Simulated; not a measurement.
Reactions of `[F][Hf]([F])([F])[Br]`.

Gas-phase electronic energies from the program, PBE0-D4/def2-TZVP geometries. CBS: MP2 limit from def2 TZ/QZ plus the TZ coupled-cluster correction, frozen cores. This one scheme is used for every species. Elements past krypton have def2 core potentials. For Br, Hf outer-core shells are correlated without core-valence functions, which leaves a few kJ/mol of doubt a bond. Scalar relativity is left out up to krypton. One conformer a species, not always the lowest.

(1) Order these by ΔE at CCSD(T)/CBS, lowest first. (Best estimate.)
A. `[F][Hf]([F])([F])[Br]` + H₂O → `[OH][Hf]([F])([F])[Br]` + H–F
B. `[F][Hf]([F])([F])[Br]` + HBr → `[F][Hf]([F])([Br])[Br]` + H–F
C. `[F][Hf]([F])([F])[Br]` + H–F → `[F][Hf]([F])([F])[F]` + HBr
D. `[F][Hf]([F])([F])[Br]` + H₂S → `[F][Hf]([F])([F])[SH]` + HBr
E. `[F][Hf]([F])([F])[Br]` + NH₃ → `[NH2][Hf]([F])([F])[F]` + HBr
F. `[F][Hf]([F])([F])[Br]` + `OCC(F)(F)F` → `FC(F)(F)C[O][Hf]([F])([F])[F]` + HBr

Largest T1 diagnostic: 0.016, for `[F][Hf]([F])([F])[F]`.

## Answers

(1) C (-0.13 eV), B (+0.13 eV), F (+0.22 eV), A (+0.38 eV), D (+0.73 eV), E (+0.99 eV).

Wall times of runs on species here: PBE0-D4/def2-TZVP vibrational analysis (13 runs), 0.8 s to 2.6 min each. They ran on 2 to 4 threads of various AMD EPYC and Arm Neoverse processors (where recorded), plus one NVIDIA H100 GPU for one of the runs. Some shared hosts and GPUs; development build.
